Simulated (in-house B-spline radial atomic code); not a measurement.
Radial electron density of the meitnerium ion Mt⁷⁺, [Rn] 5f14 6d2. All numbers are computed (scalar-relativistic (X2C) Hartree-Fock with fractional occupations, spin-polarised, spherical fractional occupations; Fermi nucleus of rms radius 6.01962 fm) with a radial B-spline atomic code at the basis-set limit, not measured.

Caution: exact exchange at fractional occupations of open shells leaves self-interaction of up to several eV.

One-electron X2C: radii and densities carry no picture-change correction, so inner-shell <1/r> comes out high (for 1s by about 2 % at Z = 33, 5 % at 54, 10 % at 75, 30 % at 118) and <r> low.

Columns: r (bohr), 4πr²n(r) (electrons per bohr), bar.

```
0.000183    20.47 ####
0.000229    26.19 #####
0.000285    32.82 ######
0.000354    40.61 ########
0.000441     49.9 ##########
 0.00055    60.84 ############
0.000685    73.42 ##############
0.000853    87.72 #################
 0.00106    103.5 ####################
 0.00132    120.8 ########################
 0.00165    139.2 ###########################
 0.00205    156.8 ###############################
 0.00256    173.1 ##################################
 0.00318    185.5 ####################################
 0.00396    192.6 ######################################
 0.00494    192.4 ######################################
 0.00615    184.2 ####################################
 0.00766    169.8 #################################
 0.00954    153.7 ##############################
  0.0119    143.5 ############################
  0.0148    147.3 #############################
  0.0184    168.4 #################################
  0.0229      200 #######################################
  0.0286    224.7 ############################################
  0.0356    223.1 ############################################
  0.0443    197.3 #######################################
  0.0552    176.2 ###################################
  0.0688    189.6 #####################################
  0.0856    220.1 ###########################################
   0.107    214.7 ##########################################
   0.133      170 #################################
   0.165    149.8 #############################
   0.206    170.1 #################################
   0.257    159.6 ###############################
    0.32    103.1 ####################
   0.398    68.84 #############
   0.496    69.51 ##############
   0.617    63.12 ############
   0.769    43.99 #########
   0.958    28.02 #####
    1.19    16.92 ###
    1.49    8.084 ##
    1.85    2.924 #
     2.3   0.7559 
    2.87   0.1288 
    3.57  0.01298 
    4.45 0.0005794 
    5.54 9.236e-06
```

On this grid the curve has 5 maxima, near 0.00396, 0.0286, 0.0856, 0.206, 0.496 bohr.

The 6p up radial function P(r) = rR(r), positive near the nucleus:

```tsv
r (bohr)	P
0.000229	0.001438
0.000354	0.002479
0.00055	0.004263
0.000853	0.007358
0.00132	0.0128
0.00205	0.02255
0.00318	0.0397
0.00494	0.06904
0.00766	0.1152
0.0119	0.1776
0.0184	0.2324
0.0286	0.2137
0.0443	0.03249
0.0688	-0.2523
0.107	-0.2263
0.165	0.283
0.257	0.2649
0.398	-0.5437
0.617	-0.1232
0.958	1.008
1.49	0.8347
2.3	0.196
3.57	0.009609
```

Run time: the calculation behind this took 0.69 s on one thread (processor not recorded).
